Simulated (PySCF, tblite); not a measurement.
Isomers of C6H7OS (doublet state), one GFN2-xTB conformer each. Single-point energies are computed at B3LYP/pcH-1 (PySCF, gas phase, no added dispersion term), electronic only. GFN2-xTB treats the open shell by occupation alone, and not every SCF solution was tested for stability.

Problem. Rank them by B3LYP/pcH-1 energy, lowest first (kJ/mol).
A. `[CH:1]#[C:2][C@@H:3]1[CH2:4][S@:5](=[O:6])[C:7]1[CH3:8]` (doublet state) with C2–C3–C4–S5 -135°, C3–C4–S5–O6 122°, C4–S5–C7–C8 -177°, C2–C3–C7–S5 136°
B. `[CH:1]#[C:2][C:3](=[O:4])[CH2:5][CH:6][CH2:7][SH:8]` (doublet state) with C2–C3–C5–C6 -87°, C3–C5–C6–C7 -87°, C5–C6–C7–S8 -83°, C6–C7–S8–H -62°
C. `O=[S@@]1C=CC2C[C]1C2` [radical]

Solution. B (0.0), C (117.7), A (156.0).

As drawn, the lowest has an S–H bond, which the highest lacks; the highest has a four-membered ring, which the lowest lacks. GFN2-xTB itself gives, in the same order: 41.6, 0.0, 72.7. GFN2-xTB puts O=[S@@]1C=CC2C[C]1C2 lowest instead; measured from each level's own lowest isomer, the values differ by up to 117.7 kJ/mol (O=[S@@]1C=CC2C[C]1C2: 0.0 against 117.7).

Problem. What happens when harmonic zero-point energies from GFN2-xTB frequencies are added?

Solution. 
| SMILES | ZPE (kJ/mol) | electronic (kJ/mol) | with ZPE (kJ/mol) |
| --- | --- | --- | --- |
| C#CC(=O)C[CH]CS | 274.9 | 0.0 | 0.0 |
| O=[S@@]1C=CC2C[C]1C2 | 296.3 | 117.7 | 139.1 |
| C#C[C@@H]1C[S@](=O)[C]1C | 284.0 | 156.0 | 165.1 |

The zero-point energies span 21.4 kJ/mol. The order is unchanged.

Wall times with 15 atoms in the input: PySCF (3 runs), 88 s to 3.1 min each. They ran on one thread of various Arm Neoverse and Intel Xeon processors. The hosts were shared, so the times are rough.
